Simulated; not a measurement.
All-electron atom: Cm LXXIX in [Ar] (the NIST ground configuration).

Calculated with a radial shooting solver on a logarithmic mesh with Libxc functionals: non-relativistic Kohn-Sham, LB94 model potential, spin-polarised, spherical densities, point nucleus; relativity is left out, which matters for an element this heavy.

Energy parts (hartree):
kinetic: 20866.3943
electron-nucleus: -43338.1022
Hartree: 1826.5929
(The LB94 potential has no energy functional, so no total or exchange-correlation energy is given.)

Orbitals (lengths in bohr, moments of r in powers of bohr; r(90%) holds 90 % of the orbital's charge):
\begin{tabular}{lrrr}
orbital & occ. & eigenvalue (hartree) & r(90%) \\ \hline
1s & 2 & -4292.973 & 0.0279 \\
2s & 2 & -951.4299 & 0.0993 \\
2p & 6 & -932.2349 & 0.0881 \\
3s & 2 & -391.3207 & 0.221 \\
3p & 6 & -383.5602 & 0.212 \\
\end{tabular}

The highest occupied level is 3p at -10437.2 eV. The electron density at the nucleus is 6.382e+05 e/bohr^3. Summed over all electrons, <r^2> = 0.2285 bohr^2, which gives a Langevin (diamagnetic) susceptibility term of -0.181 x 10^-6 cm^3/mol.

Run time: the calculation behind this took 0.11 s on one thread (processor not recorded).
